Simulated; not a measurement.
Kinetic energies: the exact non-interacting value of the Kohn-Sham orbitals and orbital-free approximations, as 100 (|E| - |E exact|)/|E exact|, negative where the magnitude is too small. Species: Ag+ [Kr] 4d10; Eu2+ [Xe] 4f7; Ti4+ [Ar]; Pb3+ [Xe] 4f14 5d10 6s1. All-electron calculation, non-relativistic Kohn-Sham, LDA (Slater exchange, Perdew-Wang correlation), spin-polarised, spherical densities, point nucleus. Program: a radial shooting solver on a logarithmic mesh with Libxc functionals. Every spin shell is full or empty, so the densities are truly spherical. Functionals are evaluated on that one density, not self-consistently.

functional,Ag+,Eu2+,Ti4+,Pb3+
exact (hartree),5191.56,10414.9,842.765,19510.9
Thomas-Fermi,-5.39,-5.02,-6.87,-4.58
von Weizsacker,-57.64,-61.54,-44.72,-64.91
TF + vW/9,-0.68,-0.74,-0.73,-0.68
TF + vW/5,+3.08,+2.68,+4.18,+2.44
LC94,+0.07,-0.02,0.00,+0.02
APBEK,+0.12,+0.02,+0.11,+0.05
revAPBEK,+0.31,+0.18,+0.41,+0.18
Perdew 92,-0.67,-0.73,-0.72,-0.67
Thakkar,-0.55,-0.73,-0.32,-0.79
Pearson,-0.94,-0.93,-1.42,-0.83
LKT,+19.61,+17.45,+27.02,+15.75
PG1,+15.42,+13.64,+21.65,+12.28
Ernzerhof,-0.40,-0.50,-0.21,-0.47

Timing: 4 timed runs behind this needed 0.18 to 0.42 s of wall time each, on one thread (processor not recorded).
